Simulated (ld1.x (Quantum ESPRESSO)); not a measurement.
## Np: one change to a TM potential, before and after

* Element: Np (Z = 93)
* Generator: ld1.x (Quantum ESPRESSO) 7.5
* Type: norm-conserving Troullier–Martins (Kleinman–Bylander form)
* Functional: PBE
* Relativity: fully relativistic
* Frozen core: [Rn]
* Valence charge: 7
* Reference configuration: 5f4 6d1 7s2 7p0
* Partial waves: 7p (bound, empty): rc 3.70 bohr; 6d (bound): rc 3.15 bohr; 5f (bound): rc 1.70 bohr; 7s (bound): rc 3.70 bohr
* Local potential: the s channel
* Core correction: Bessel-smoothed model core inside 1.80 bohr

Open shells are filled in proportion to 2j + 1 (rel_dist='average').

Change: wave 6d (bound): rc 3.15 bohr becomes 6d (bound): rc 2.32 bohr.

Cutoffs: the cutoffs (Ry, on a coarse ladder) from which the occupation-weighted sum of valence levels, in a spherical-Bessel basis at the reference potential, stays within 10 and 1 mRy of its value at 400 Ry; they do not see the model core or the augmentation charge, which bear on the density cutoff. Errors are all-electron minus pseudo energies relative to the spin-unpolarised reference configuration.

Question: Predict the effect on cutoff, ghosts and configuration errors.

Answer: The potential gets neither clearly harder nor softer (100 Ry and 110 Ry → 100 Ry and 110 Ry); the f channel sets the loose cutoff, while the largest relative change is in d, which becomes softer; the number of tests that count goes from 7 to 5; the errors of the 5 common tests hardly move; neither file shows a bound ghost at the reference potential, the only one tested.

```tsv
quantity	base	changed
cutoff, loose	100 Ry	100 Ry
cutoff, tight	110 Ry	110 Ry
loose cutoff by channel (10 mRy a level)	d 10 Ry, f 90 Ry, s 6 Ry	d 8 Ry, f 90 Ry, s 6 Ry
bound ghosts	none	none
tests counted (converged, no solver errors)	7 of 7	5 of 7
error for 5f4 6d1 7s1 7p0, meV [ΔE 6.83 eV]	-8.8	-8.7
error for 5f4 6d1 7s0 7p0, meV [ΔE 19.08 eV]	-69	-69
error for 5f4 6d1 7s1.5 7p0, meV [ΔE 2.77 eV]	-1.4	-1.4
error for 5f4 6d1.5 7s1.5 7p0, meV [ΔE 1.03 eV]	-4.8	-4.6
error for 5f4 6d1 7s1 7p1, meV [ΔE 3.21 eV]	-6.8	-6.8
s: phases at 4.00 bohr within 0.05 rad from the reference energy up to (Ry; the scan ends near 5)	1.1	1.1
p1/2: phases at 4.00 bohr within 0.05 rad from the reference energy up to (Ry; the scan ends near 5)	1.4	1.4
p3/2: phases at 4.00 bohr within 0.05 rad from the reference energy up to (Ry; the scan ends near 5)	0.2	0.2
d3/2: phases at 4.00 bohr within 0.05 rad from the reference energy up to (Ry; the scan ends near 5)	0.8	0.8
d5/2: phases at 4.00 bohr within 0.05 rad from the reference energy up to (Ry; the scan ends near 5)	1.0	0.9
f5/2: phases at 4.00 bohr within 0.05 rad from the reference energy up to (Ry; the scan ends near 5)	0.3	0.3
f7/2: phases at 4.00 bohr within 0.05 rad from the reference energy up to (Ry; the scan ends near 5)	0.3	0.3
```

Changed file: Tests not counted: 5f4 6d0 7s0 7p0 (solver errors, printed error -299 meV); 5f5 6d1 7s0 7p0 (solver errors, printed error -719 meV).

The phases are scanned on a grid, which can step over a narrow ghost, so a range of agreement may be shorter than given.

Timing: of two timed runs behind this, the shorter needed 3.1 s of wall time and the longer 4.2 s, on one thread (processor not recorded).
